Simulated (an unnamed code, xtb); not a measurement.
# Relative energy of two isomers of C6H5NOS

Structure I: `N#Cc1sccc1CO`, a singlet. Structure II: `Nc1cc2sccc2o1`, a singlet. Both are isolated molecules in the gas phase, relaxed with PBE0-D3(BJ)/def2-SVP; the shapes shown needn't be the lowest conformers.

I (Å):

```xyz
14

C    -0.6920    0.9810    0.9228
C    -0.3185    0.2303   -0.2167
C     0.1719   -0.5393   -2.5012
C     0.4727   -1.4879   -1.5581
C     0.1899   -1.0579   -0.2338
C     0.4128   -1.9145    0.9806
N    -0.9893    1.5923    1.8645
O     1.5309   -2.7463    0.8543
S    -0.4591    0.8927   -1.8113
H     0.2884   -0.6117   -3.5822
H     0.8918   -2.4684   -1.7845
H    -0.4553   -2.5823    1.1100
H     0.4512   -1.2767    1.8840
H     2.3127   -2.1867    0.7908
```

II (Å):

```xyz
14

C    -2.2588   -1.3335    0.4120
C    -1.4992   -2.4372    0.7224
C    -0.9868   -2.8771   -0.5399
C    -0.2916   -3.4001   -2.8555
C    -1.1032   -2.2925   -2.8317
C    -1.4816   -2.0176   -1.4989
N    -2.9463   -0.4325    1.1837
O    -2.2618   -1.0666   -0.9164
S    -0.0077   -4.0819   -1.2795
H    -3.7338    0.0010    0.7145
H    -3.1767   -0.7634    2.1115
H    -1.3409   -2.8535    1.7130
H     0.1713   -3.8661   -3.7237
H    -1.3959   -1.7238   -3.7134
```

Quicker runs give these differences E(II) − E(I): GFN2-xTB −1.277 eV; HF/STO-3G −0.378 eV (at GFN2-xTB geometries); r2SCAN-D4/def2-SVP −0.396 eV (at GFN2-xTB geometries).

**Question.** Estimate E(II) − E(I) at the level CCSD(T)/def2-SVP + ΔMP2/def2-TZVPP.

**Answer.** Calculated at CCSD(T)/def2-SVP + ΔMP2/def2-TZVPP: E(II) − E(I) = +0.161 eV, so structure I lies lower.

Level by level:

```csv
level,geometry,E(II) − E(I) (eV),departure from the last row (eV),"job, with rough time for the two"
GFN2-xTB,GFN2-xTB,−1.277,−1.438,optimisation
HF/STO-3G,GFN2-xTB,−0.378,−0.539,"single point, 0.44 s"
r2SCAN-D4/def2-SVP,GFN2-xTB,−0.396,−0.558,"single point, 4 s"
PBE0-D3(BJ)/def2-SVP,PBE0-D3(BJ)/def2-SVP,−0.451,−0.613,"optimisation, 44 s"
HF/def2-SVP,PBE0-D3(BJ)/def2-SVP,+0.203,+0.042,part of the CCSD(T) run
MP2/def2-SVP,PBE0-D3(BJ)/def2-SVP,+0.198,+0.037,part of the CCSD(T) run
CCSD(T)/def2-SVP,PBE0-D3(BJ)/def2-SVP,+0.228,+0.067,single point
CCSD(T)/def2-SVP + ΔMP2/def2-TZVPP,PBE0-D3(BJ)/def2-SVP,+0.161,,"single point, 1.7 min"
```

As drawn, II has 1 C–N, 2 C∷C, 2 C∷O, 2 N–H in place of 1 C≡N, 2 C–C, 1 C–O, 1 C–H, 1 O–H (∷ is an aromatic bond). Structure I has a 5-membered ring (with an aromatic ring), II 2 5-membered rings (with an aromatic ring).

GFN2-xTB, HF/STO-3G, r2SCAN-D4/def2-SVP, PBE0-D3(BJ)/def2-SVP put the two in the other order. The largest departure from CCSD(T)/def2-SVP + ΔMP2/def2-TZVPP is that of GFN2-xTB, 1.438 eV. The last row adds to CCSD(T) the change of the MP2 difference between the two basis sets, here −0.067 eV.

With thermal terms from frequencies at re-optimised GFN2-xTB minima (ideal gas, soft modes damped towards free rotors, one conformer each, 298.15 K, 1 atm): the zero-point term adds +0.066 eV; ΔH is +0.189 and ΔG +0.293 eV.

The correlated steps freeze 13 core orbitals. Programs: unnamed code, xtb 6.7.1; the last row on 4 threads of Arm Neoverse V2 on a shared host.
